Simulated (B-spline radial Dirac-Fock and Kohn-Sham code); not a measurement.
## K-line shifts caused by a second vacancy in Bk⁴⁺

System: berkelium as Bk⁴⁺, configuration 1s2 2s2 2p6 3s2 3p6 3d10 4s2 4p6 4d10 4f14 5s2 5p6 5d10 5f7 6s2 6p6, inside a Watson sphere of charge -4 and radius 2.2 Å (a model of the Madelung potential; inside it an electron's potential energy is raised by 26.2 eV).

The run's input, task.json:

```json
{"items": [{
  "Z": 97,
  "q": 4,
  "cfg": [[1, 0, 2], [2, 0, 2], [2, 1, 6], [3, 0, 2], [3, 1, 6], [3, 2, 10], [4, 0, 2], [4, 1, 6], [4, 2, 10], [4, 3, 14], [5, 0, 2], [5, 1, 6], [5, 2, 10], [5, 3, 7], [6, 0, 2], [6, 1, 6]],
  "A": 247,
  "rrms": 5.8153,
  "watson": [-4, 2.2],
  "do": ["binding", "quiet", "double"]
}]}
```

Command: `python xray_run.py task.json out`

Level of theory: Dirac-Fock energy differences between relaxed states, corrected for Breit and QED terms; a radial B-spline solver. Each two-hole energy is an average over J within one jj subconfiguration, not an observable level; in light atoms, where LS coupling holds, the j-resolved values are not observed lines, and for a K spectator the Kα1 hypersatellite is nearly forbidden. Correlation and solid-state effects are left out.

Lines without a spectator: Kα2 (K-L2) 107178.4 eV, Kα1 (K-L3) 112114.3 eV, Kβ3 (K-M2) 125400.6 eV, Kβ1 (K-M3) 126563.1 eV. Shifts in eV with one spectator hole (a dash: not computed, or left out as unreliable):

```
spectator hole      Kα2      Kα1      Kβ3      Kβ1
        K (1s)  +1545.5  +1766.2  +2033.9  +2087.4
    L2 (2p1/2)   +225.5   +335.9        –   +562.0
    L3 (2p3/2)   +115.2   +146.9   +326.8        –
    M2 (3p1/2)        –    +59.1    +96.7   +116.5
    M3 (3p3/2)   +20.17        –    +63.1    +67.5
    M4 (3d3/2)    +5.42    +3.64        –        –
    M5 (3d5/2)    -1.11    +5.18        –        –
```
